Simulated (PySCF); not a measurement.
**Ga(NHMe2)F3: computed shieldings and shifts**

Ga(NHMe2)F3, C2H7F3GaN, point group C1.

Bonds: Ga1-N2 2.039 Å, Ga1-F12 1.758 Å, Ga1-F13 1.758 Å, Ga1-F14 1.761 Å, N2-C3 1.469 Å, N2-C4 1.470 Å. N2 carries H5; C3 carries H6, H7, H8; C4 carries H9, H10, H11.

GIAO calculations in PySCF 2.14.0 with density-fitted response routines on the PBE0-D3(BJ)/def2-SVP structure: isolated species, non-relativistic, equivalent atoms averaged; basis pcSseg-1 (pcSseg-2 on Ga).

Question: Give the isotropic shieldings (ppm) with B3LYP, PBE, PBE0.

Answer: 
```json
{"atoms": "Ga1", "environment": "Ga bonded to 3 F, N", "B3LYP": "1617", "PBE": "1565", "PBE0": "1635"}
{"atoms": "F12/F13/F14", "environment": "fluorine bonded to Ga", "B3LYP": "392.7", "PBE": "376.2", "PBE0": "398.8"}
{"atoms": "N2", "environment": "nitrogen bonded to 2 C, Ga, H", "B3LYP": "211.8", "PBE": "208.1", "PBE0": "220.1"}
{"atoms": "C3/C4", "environment": "carbon bonded to N, 3 H", "B3LYP": "141.2", "PBE": "141.6", "PBE0": "147.2"}
{"atoms": "H6/H7/H8/H9/H10/H11", "environment": "hydrogen on a carbon bonded to N", "B3LYP": "28.69", "PBE": "28.53", "PBE0": "28.58"}
{"atoms": "H5", "environment": "hydrogen on a nitrogen bonded to 2 C, Ga", "B3LYP": "29.79", "PBE": "29.54", "PBE0": "29.66"}
{"atoms": "HOMO–LUMO gap (eV)", "environment": "–", "B3LYP": "8.85", "PBE": "6.81", "PBE0": "9.46"}
```

Question: And the chemical shifts, against references computed in the same way?

Answer: 
```json
{"atoms": "Ga1", "nucleus, reference": "71Ga, [Ga(H2O)6]3+", "B3LYP": "182", "PBE": "183", "PBE0": "182"}
{"atoms": "F12/F13/F14", "nucleus, reference": "19F, CFCl3", "B3LYP": "-220.8", "PBE": "-231.4", "PBE0": "-221.5"}
{"atoms": "N2", "nucleus, reference": "15N, NH3", "B3LYP": "51.7", "PBE": "57.0", "PBE0": "45.6"}
{"atoms": "C3/C4", "nucleus, reference": "13C, TMS", "B3LYP": "38.1", "PBE": "38.4", "PBE0": "37.2"}
{"atoms": "H6/H7/H8/H9/H10/H11", "nucleus, reference": "1H, TMS", "B3LYP": "2.69", "PBE": "2.67", "PBE0": "2.68"}
{"atoms": "H5", "nucleus, reference": "1H, TMS", "B3LYP": "1.60", "PBE": "1.65", "PBE0": "1.61"}
```

Question: Which part of the shielding of Ga1 depends on the functional?

Answer: Diamagnetic: B3LYP 2644, PBE 2645, PBE0 2644 ppm; paramagnetic: B3LYP -1028, PBE -1081, PBE0 -1009 ppm. The diamagnetic part, set mainly by inner electrons, hardly moves; the paramagnetic part goes with low-lying magnetically allowed excitations and carries the spread.

Question: What couplings does PBE/pcJ-1 (pcSseg-1 on Ga) (spin–dipole term only in couplings to heteroatoms) give?

Answer: 1J(C3,H6) = 134.1, 1J(N2,H5) = -67.0, 1J(N2,C3) = -2.5, 2J(F12,F13) = -128.9, 2J(H6,H7) = -11.2, 3J(H5,H6) = 7.3, 3J(C3,H9) = 5.4 Hz (averaged over equivalent pairs; isotopes 13C, 1H, 15N, 19F).

Relativistic effects, spin–orbit coupling among them, are left out; they matter for Ga and for the light atoms bonded to it. Unscaled 19F shifts against computed CFCl3 carry errors that often reach 10 to 50 ppm. Experimental scales use liquid or dissolved standards, which lie at an offset from isolated NH3 (liquid NH3: subtract about 20 ppm).

Wall-clock times with 14 atoms in the input: B3LYP/pcSseg-1 Ga:pcSseg-2 NMR shielding, 26 s; PBE0/pcSseg-1 Ga:pcSseg-2 NMR shielding, 36 s; PBE/pcSseg-1 Ga:pcSseg-2 NMR shielding, 37 s; PBE/pcJ-1 Ga:pcSseg-1 indirect spin-spin coupling, 56 s. They ran on one thread of Arm Neoverse V1. Each time covers all that its run computed. The hosts were shared, so the times are rough.
